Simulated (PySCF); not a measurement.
Predicted microwave data (PBE0-D3(BJ)/def2-SVP geometry optimisation, gas phase (PySCF 2.14.0)) for one isomer of C3H10BN:

| Quantity | Value |
| --- | --- |
| Rotational constants | A = 7122, B = 3463, C = 2436 MHz |
| Dipole components | \|μa\| = 1.29 D, \|μb\| = 0.64 D, \|μc\| = 0.00 D |
| Inertial defect | -9.45 u·Å² |
| κ | -0.56 |

Question: Which structure is it? (One computed conformer of each.)
A. `[BH3-:1][NH2+:2][CH2:3][CH:4]=[CH2:5]` with B1–N2–C3–C4 179°, N2–C3–C4–C5 1°
B. `[CH3:1][CH:2]([CH3:3])[BH:4][NH2:5]` with C1–C2–B4–N5 -122°
C. `[BH3-:1][NH2+:2][CH:3]1[CH2:4][CH2:5]1` with B1–N2–C3–C4 -86°
D. `[CH3:1][CH2:2][B:3]([CH3:4])[NH2:5]` with C1–C2–B3–C4 180°
E. `CNB(C)C`
F. `[CH2:1]=[CH:2][BH2-:3][NH2+:4][CH3:5]` with C1–C2–B3–N4 0°, C2–B3–N4–C5 179°

Answer: E. It is CNB(C)C, an asymmetric top. The candidates at the same level (rigid rotor, commonest isotopes):

```csv
SMILES,A (MHz),B (MHz),C (MHz),μa (D),μb (D),μc (D),Δ (u·Å²),point group,rotor
CNB(C)C,7122,3463,2436,1.29,0.64,0.00,-9.45,–,asymmetric top
C=C[BH2-][NH2+]C,12472,2503,2174,3.53,3.46,0.00,-9.98,Cs,near-prolate asymmetric top
CC(C)BN,7435,3185,2532,1.63,0.06,1.09,-27.03,near Cs,asymmetric top
CCB(C)N,7856,3218,2384,0.11,1.42,0.00,-9.37,Cs,asymmetric top
[BH3-][NH2+]C1CC1,11783,3116,2813,4.86,2.77,0.85,-25.42,C1,near-prolate asymmetric top
[BH3-][NH2+]CC=C,13816,2533,2235,5.54,0.55,0.00,-9.99,Cs,near-prolate asymmetric top
```

`[BH3-][NH2+]C1CC1` has A 65 % too high; `C=C[BH2-][NH2+]C` has A 75 % too high; `[BH3-][NH2+]CC=C` has A 94 % too high; `CCB(C)N` has A 10 % too high; `CC(C)BN` has B 8 % too low. No structure here is proved a minimum.

Timing: 6 timed runs behind this (PBE0-D3(BJ)/def2-SVP geometry optimisation; inputs of 15 atoms) took 23 to 45 s of wall time each (median 32 s), on one thread of Arm Neoverse V2 or Intel Xeon Platinum 8488C. The hosts were shared with other jobs.
